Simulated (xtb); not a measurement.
xtb input (GFN1-xTB):

```bash
xtb mol.xyz --gfn 1 --sp --chrg 0 --uhf 0
```
mol.xyz:
```
3

Sr     0.18626027    -0.31630097     0.11351357
Cl     1.54378434     0.76688219    -1.84975441
Cl    -1.96013083    -0.05985650     1.59601820
```

Output:

```
-----------------------------------------------------------
     |                   =====================                   |
     |                           x T B                           |
     |                   =====================                   |
     |                         S. Grimme                         |
     |          Mulliken Center for Theoretical Chemistry        |
     |                    University of Bonn                     |
      -----------------------------------------------------------

   xtb is free software: you can redistribute it and/or modify it under
   the terms of the GNU Lesser General Public License as published by
   the Free Software Foundation, either version 3 of the License, or
   (at your option) any later version.

   xtb is distributed in the hope that it will be useful,
   but WITHOUT ANY WARRANTY; without even the implied warranty of
   MERCHANTABILITY or FITNESS FOR A PARTICULAR PURPOSE.  See the
   GNU Lesser General Public License for more details.

   Cite this work as:
   * C. Bannwarth, E. Caldeweyher, S. Ehlert, A. Hansen, P. Pracht,
     J. Seibert, S. Spicher, S. Grimme, WIREs Comput. Mol. Sci., 2020, 11,
     e01493. DOI: 10.1002/wcms.1493

   for GFN2-xTB:
   * C. Bannwarth, S. Ehlert and S. Grimme., J. Chem. Theory Comput., 2019,
     15, 1652-1671. DOI: 10.1021/acs.jctc.8b01176
   for GFN1-xTB:
   * S. Grimme, C. Bannwarth, P. Shushkov, J. Chem. Theory Comput., 2017,
     13, 1989-2009. DOI: 10.1021/acs.jctc.7b00118
   for GFN0-xTB:
   * P. Pracht, E. Caldeweyher, S. Ehlert, S. Grimme, ChemRxiv, 2019, preprint.
     DOI: 10.26434/chemrxiv.8326202.v1
   for GFN-FF:
   * S. Spicher and S. Grimme, Angew. Chem. Int. Ed., 2020, 59, 15665-15673.
     DOI: 10.1002/anie.202004239

   for ALPB and GBSA implicit solvation:
   * S. Ehlert, M. Stahn, S. Spicher, S. Grimme, J. Chem. Theory Comput.,
     2021, 17, 4250-4261. DOI: 10.1021/acs.jctc.1c00471

   for ddCOSMO and CPCM-X implicit solvation:
   * M. Stahn, S. Ehlert, S. Grimme, J. Phys. Chem. A,
     2023, XX, XXXX-XXXX. DOI: 10.1021/acs.jpca.3c04382

   for DFT-D4:
   * E. Caldeweyher, C. Bannwarth and S. Grimme, J. Chem. Phys., 2017,
     147, 034112. DOI: 10.1063/1.4993215
   * E. Caldeweyher, S. Ehlert, A. Hansen, H. Neugebauer, S. Spicher,
     C. Bannwarth and S. Grimme, J. Chem. Phys., 2019, 150, 154122.
     DOI: 10.1063/1.5090222
   * E. Caldeweyher, J.-M. Mewes, S. Ehlert and S. Grimme, Phys. Chem. Chem. Phys.
     2020, 22, 8499-8512. DOI: 10.1039/D0CP00502A

   for sTDA-xTB:
   * S. Grimme and C. Bannwarth, J. Chem. Phys., 2016, 145, 054103.
     DOI: 10.1063/1.4959605

   in the mass-spec context:
   * V. Asgeirsson, C. Bauer and S. Grimme, Chem. Sci., 2017, 8, 4879.
     DOI: 10.1039/c7sc00601b
   * J. Koopman and S. Grimme, ACS Omega 2019, 4, 12, 15120-15133.
     DOI: 10.1021/acsomega.9b02011

   for metadynamics refer to:
   * S. Grimme, J. Chem. Theory Comput., 2019, 155, 2847-2862
     DOI: 10.1021/acs.jctc.9b00143

   for SPH calculations refer to:
   * S. Spicher and S. Grimme, J. Chem. Theory Comput., 2021, 17, 1701-1714
     DOI: 10.1021/acs.jctc.0c01306

   for ONIOM refer to:
   * C. Plett, A. Katbashev, S. Ehlert, S. Grimme, M. Bursch,
     Phys. Chem. Chem. Phys., 2023, 25, 17860-17868. DOI: 10.1039/D3CP02178E

   for DIPRO refer to:
   * J. Kohn, N. Gildemeister, S. Grimme, D. Fazzi, A. Hansen,
     J. Chem. Phys., 2023, just accepted.

   for PTB refer to:
   * S. Grimme, M. Mueller, A. Hansen, J. Chem. Phys., 2023, 158, 124111.
     DOI: 10.1063/5.0137838

   with help from (in alphabetical order)
   P. Atkinson, C. Bannwarth, F. Bohle, G. Brandenburg, E. Caldeweyher
   M. Checinski, S. Dohm, S. Ehlert, S. Ehrlich, I. Gerasimov, C. Hölzer
   A. Katbashev, J. Kohn, J. Koopman, C. Lavigne, S. Lehtola, F. März, M. Müller,
   F. Musil, H. Neugebauer, J. Pisarek, C. Plett, P. Pracht, F. Pultar,
   J. Seibert, P. Shushkov, S. Spicher, M. Stahn, M. Steiner, T. Strunk,
   J. Stückrath, T. Rose, and J. Unsleber

   ID    Z sym.   atoms
    1   38 Sr     1
    2   17 Cl     2, 3

           -------------------------------------------------
          |                Calculation Setup                |
           -------------------------------------------------

           -------------------------------------------------
          |                 G F N 1 - x T B                 |
           -------------------------------------------------

        Reference                      10.1021/acs.jctc.7b00118
      * Hamiltonian:
        H0-scaling (s, p, d)           1.850000    2.250000    2.000000
        zeta-weighting                 0.000000
      * Dispersion:
        s8                             2.400000
        a1                             0.630000
        a2                             5.000000
        s9                             0.000000
      * Repulsion:
        kExp                           1.500000
        rExp                           1.000000
      * Coulomb:
        alpha                          2.000000
        third order                    atomic
        anisotropic                    false
      * Halogen bond correction:
        rad-scale                      1.300000
        damping                        0.440000

          ...................................................
          :                      SETUP                      :
          :.................................................:
          :  # basis functions                  30          :
          :  # atomic orbitals                  27          :
          :  # shells                            9          :
          :  # electrons                        16          :
          :  # halogen bonds                     0          :
          :  max. iterations                   250          :
          :  Hamiltonian                  GFN1-xTB          :
          :  restarted?                      false          :
          :  GBSA solvation                  false          :
          :  PC potential                    false          :
          :  electronic temp.          300.0000000     K    :
          :  accuracy                    1.0000000          :
          :  -> integral cutoff          0.2500000E+02      :
          :  -> integral neglect         0.1000000E-07      :
          :  -> SCF convergence          0.1000000E-05 Eh   :
          :  -> wf. convergence          0.2000000E-04 e    :
          :  Broyden damping             0.4000000          :
          :  net charge                          0          :
          :  unpaired electrons                  0          :
          ...................................................

 iter      E             dE          RMSdq      gap      omega  full diag
   1     -9.1918106 -0.919181E+01  0.547E+00    3.13       0.0  T
   2     -9.2006628 -0.885224E-02  0.366E+00    3.86       1.0  T
   3     -9.2001983  0.464505E-03  0.104E+00    3.37       1.0  T
   4     -9.2018022 -0.160394E-02  0.571E-02    3.58       1.0  T
   5     -9.2018034 -0.111639E-05  0.124E-02    3.59       4.7  T
   6     -9.2018034 -0.452020E-07  0.532E-04    3.59     108.5  T
   7     -9.2018034  0.312768E-09  0.316E-04    3.59     182.5  T
   8     -9.2018034 -0.318220E-09  0.411E-06    3.59   14049.9  T
   9     -9.2018034 -0.568434E-13  0.190E-09    3.59  100000.0  T

   *** convergence criteria satisfied after 9 iterations ***

         #    Occupation            Energy/Eh            Energy/eV
      -------------------------------------------------------------
         1        2.0000           -0.8705722             -23.6895
         2        2.0000           -0.8694988             -23.6603
         3        2.0000           -0.4772171             -12.9857
         4        2.0000           -0.4686488             -12.7526
         5        2.0000           -0.4670340             -12.7086
         6        2.0000           -0.4640071             -12.6263
         7        2.0000           -0.4616723             -12.5627
         8        2.0000           -0.4572342             -12.4420 (HOMO)
         9                         -0.3253355              -8.8528 (LUMO)
        10                         -0.2293264              -6.2403
        11                         -0.2243240              -6.1042
        12                         -0.1818168              -4.9475
        13                         -0.1787410              -4.8638
       ...                                ...                  ...
        27                          0.2254283               6.1342
      -------------------------------------------------------------
                  HL-Gap            0.1318987 Eh            3.5891 eV
             Fermi-level           -0.3912849 Eh          -10.6474 eV

 SCC (total)                   0 d,  0 h,  0 min,  0.008 sec
 SCC setup                      ...        0 min,  0.000 sec (  1.897%)
 Dispersion                     ...        0 min,  0.000 sec (  0.906%)
 classical contributions        ...        0 min,  0.000 sec (  0.535%)
 integral evaluation            ...        0 min,  0.002 sec ( 25.754%)
 iterations                     ...        0 min,  0.003 sec ( 33.103%)
 molecular gradient             ...        0 min,  0.003 sec ( 33.545%)
 printout                       ...        0 min,  0.000 sec (  4.036%)

         :::::::::::::::::::::::::::::::::::::::::::::::::::::
         ::                     SUMMARY                     ::
         :::::::::::::::::::::::::::::::::::::::::::::::::::::
         :: total energy              -9.195855697316 Eh    ::
         :: gradient norm              0.025125199742 Eh/a0 ::
         :: HOMO-LUMO gap              3.589146746987 eV    ::
         ::.................................................::
         :: SCC energy                -9.201803395381 Eh    ::
         :: -> electrostatic           0.051119260261 Eh    ::
         :: repulsion energy           0.006685460189 Eh    ::
         :: dispersion energy         -0.000737762124 Eh    ::
         :: halogen bond corr.         0.000000000000 Eh    ::
         :: add. restraining           0.000000000000 Eh    ::
         :: total charge              -0.000000000000 e     ::
         :::::::::::::::::::::::::::::::::::::::::::::::::::::

           -------------------------------------------------
          |                Property Printout                |
           -------------------------------------------------

    * Orbital Energies and Occupations

         #    Occupation            Energy/Eh            Energy/eV
      -------------------------------------------------------------
         1        2.0000           -0.8705722             -23.6895
         2        2.0000           -0.8694988             -23.6603
         3        2.0000           -0.4772171             -12.9857
         4        2.0000           -0.4686488             -12.7526
         5        2.0000           -0.4670340             -12.7086
         6        2.0000           -0.4640071             -12.6263
         7        2.0000           -0.4616723             -12.5627
         8        2.0000           -0.4572342             -12.4420 (HOMO)
         9                         -0.3253355              -8.8528 (LUMO)
        10                         -0.2293264              -6.2403
        11                         -0.2243240              -6.1042
        12                         -0.1818168              -4.9475
        13                         -0.1787410              -4.8638
        14                         -0.1759713              -4.7884
        15                         -0.1087340              -2.9588
        16                         -0.0284402              -0.7739
        17                         -0.0084506              -0.2300
        18                         -0.0051050              -0.1389
Note: The following floating-point exceptions are signalling: IEEE_DENORMAL
normal termination of xtb
        19                         -0.0051035              -0.1389
       ...                                ...                  ...
        27                          0.2254283               6.1342
      -------------------------------------------------------------
                  HL-Gap            0.1318987 Eh            3.5891 eV
             Fermi-level           -0.3912849 Eh          -10.6474 eV

  Mulliken/CM5 charges         n(s)   n(p)   n(d)
     1Sr    0.95467  1.13168   0.355  0.173  0.517
     2Cl   -0.47734 -0.56584   1.921  5.557 -0.001
     3Cl   -0.47734 -0.56584   1.921  5.557 -0.001

Wiberg/Mayer (AO) data.
largest (>0.10) Wiberg bond orders for each atom

 ---------------------------------------------------------------------------
     #   Z sym  total        # sym  WBO       # sym  WBO       # sym  WBO
 ---------------------------------------------------------------------------
     1  38 Sr   1.857 --     3 Cl   0.928     2 Cl   0.928
     2  17 Cl   0.963 --     1 Sr   0.928
     3  17 Cl   0.963 --     1 Sr   0.928
 ---------------------------------------------------------------------------

Topologies differ in total number of bonds
Writing topology from bond orders to xtbtopo.mol

 dipole moment from electron density (au)
     X       Y       Z
   1.1053  -1.8770   0.6736  total (Debye):    5.795

           -------------------------------------------------
          | TOTAL ENERGY               -9.195855697316 Eh   |
          | GRADIENT NORM               0.025125199742 Eh/α |
          | HOMO-LUMO GAP               3.589146746987 eV   |
           -------------------------------------------------

------------------------------------------------------------------------
------------------------------------------------------------------------
 total:
 SCF:
```
